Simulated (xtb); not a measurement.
PbS (SMILES [S]=[Pb]), singlet, from a rough starting geometry (GFN-xTB shapes and energies of metal compounds can be far from the true ones).

Input for xtb:
```
$ xtb mol.xyz --gfn 2 --opt vtight --json

# file mol.xyz
2

Pb     0.07995635    -0.02279738    -1.11670781
S     -0.02743536     0.05469954     1.18992553
```

Task: Estimate the total energy at the end of the optimisation that xtb with GFN2-xTB returns for this input.

Result: -5.587067 Ha

Task: What is the computed dipole moment (GFN2-xTB)?

Result: 7.42 D

Task: Give the HOMO-LUMO gap at the level GFN2-xTB.

Result: 2.64 eV
